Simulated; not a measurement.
Results of a calculation; reference values are marked as such.
Neutral bohrium, 107 electrons, occupied as [Rn] 5f12 6d7 7s2 (not the ground configuration).

Code: a radial shooting solver on a logarithmic mesh with Libxc functionals. Model: scalar-relativistic Kohn-Sham, r2SCAN, spin-unpolarised, spherical densities, finite nucleus; meta-GGA in the generalised Kohn-Sham scheme; Fermi nuclear charge, rms radius 5.97 fm (estimated from 0.836 A^(1/3) + 0.57 fm).

Energy parts (Ry):
| part | energy |
|---|---|
| total | -82964.5397 |
| kinetic | 105827.7547 |
| electron-nucleus | -217448.2348 |
| Hartree | 29903.7943 |
| exchange-correlation | -1247.8539 |

Orbitals (lengths in bohr, moments of r in powers of bohr; <r^-3> diverges for s and p1/2; r(max) is where P^2 peaks; r(90%) holds 90 % of the orbital's charge):
| orbital | occ. | eigenvalue (Ry) | r(max) | <r^-3> | r(90%) |
|---|---|---|---|---|---|
| 1s | 2 | -12498.56 | 0.005937 | - | 0.0202 |
| 2s | 2 | -2492.300 | 0.03746 | - | 0.0707 |
| 2p | 6 | -1931.585 | 0.03389 | 93300 | 0.0725 |
| 3s | 2 | -661.1746 | 0.1076 | - | 0.172 |
| 3p | 6 | -510.0949 | 0.1146 | 24110 | 0.187 |
| 3d | 10 | -408.9063 | 0.09472 | 2255 | 0.177 |
| 4s | 2 | -185.0215 | 0.2385 | - | 0.355 |
| 4p | 6 | -135.9181 | 0.2629 | 6861 | 0.397 |
| 4d | 10 | -97.18253 | 0.2655 | 601.9 | 0.419 |
| 4f | 14 | -59.91400 | 0.2253 | 140.4 | 0.414 |
| 5s | 2 | -46.26980 | 0.4799 | - | 0.699 |
| 5p | 6 | -30.24205 | 0.5429 | 1866 | 0.805 |
| 5d | 10 | -16.38606 | 0.5985 | 143.5 | 0.930 |
| 6s | 2 | -7.86656 | 0.9677 | - | 1.47 |
| 6p | 6 | -3.68408 | 1.167 | 347.5 | 1.86 |
| 5f | 12 | -3.53706 | 0.6772 | 22.90 | 1.22 |
| 7s | 2 | -0.58274 | 2.349 | - | 4.05 |
| 6d | 7 | -0.46137 | 1.562 | 13.45 | 3.09 |

The highest occupied level is 6d at -6.277 eV. The density falls to 0.001 e/bohr^3 at r = 4.56 bohr.

The run behind this took 0.27 s of wall time on one thread (processor not recorded).
